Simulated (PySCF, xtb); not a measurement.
C₂H₂N₃, SMILES C1=NC=N[N]1 (connectivity only; charge and spin as stated), charge -1, multiplicity 1.

xtb with GFN2-xTB at its own geometry gives an orbital gap of 4.95 eV.

The structure is a stationary point at PBE0-D3(BJ)/def2-SVPD. The spin state was assumed, not searched. The isomer is the one that the SMILES or the coordinates give; other isomers of the formula were not compared.

### Question
What does PySCF with M06-2X/def2-SVPD give? (Estimate from the structure and the level; the computed values follow.)

### Answer
gap 8.19 eV (levels -2.60 and 5.59 eV).
